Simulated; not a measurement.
AlClH$_{4}$OSi (`O[SiH2][AlH][Cl]`). Total charge 0; spin multiplicity 1.

```xyz
8

O     0.364   -1.804   -0.424
Si   -0.189   -0.737    0.715
Al   -0.141    1.520   -0.252
Cl    0.750    1.479   -2.172
H     0.747   -1.421   -1.215
H    -1.561   -1.150    1.123
H     0.653   -0.815    1.945
H    -0.623    2.928    0.279
```

(1) List the harmonic frequencies (cm⁻¹, unscaled) at PBE0-D4/def2-TZVP. (Estimate.)

(2) Is this a minimum?

(3) Give the ideal-gas thermochemistry at 298.15 K and 1 bar (rigid rotor, harmonic oscillator; point group C1, symmetry number 1).

(4) And at 400, 500, 600, 800 and 1000 K?

## Answers

(1) The program gave: 19, 64, 198, 226, 328, 370, 492, 510, 623, 736, 783, 866, 938, 953, 1942, 2181, 2197, 3903.

(2) Yes, all 18 modes are real.

(3) Zero-point energy 103.6 kJ/mol; H(298) − E = 125.2 kJ/mol; entropy 367.1 J/(mol·K), of which translation 167.5, rotation 115.4, vibration 84.2; G(298) − E = 15.8 kJ/mol. Modes under 100 cm⁻¹ are hindered rotations or soft bends, so the harmonic entropy is rough.

(4) 
```json
{"T (K)": "400", "H − E (kJ/mol)": "136.7", "S (J/mol/K)": "400.1", "G − E (kJ/mol)": "-23.3"}
{"T (K)": "500", "H − E (kJ/mol)": "149.2", "S (J/mol/K)": "427.9", "G − E (kJ/mol)": "-64.8"}
{"T (K)": "600", "H − E (kJ/mol)": "162.6", "S (J/mol/K)": "452.3", "G − E (kJ/mol)": "-108.8"}
{"T (K)": "800", "H − E (kJ/mol)": "191.2", "S (J/mol/K)": "493.4", "G − E (kJ/mol)": "-203.5"}
{"T (K)": "1000", "H − E (kJ/mol)": "221.7", "S (J/mol/K)": "527.5", "G − E (kJ/mol)": "-305.7"}
```

Wall-clock times of runs on this molecule (8 atoms): PBE0-D4/def2-TZVP relaxation, 84 s; PBE0-D4/def2-TZVP vibrational analysis, 2.4 min. They ran on 2 threads of Arm Neoverse V1. The hosts were shared with other jobs. The program was a development build.
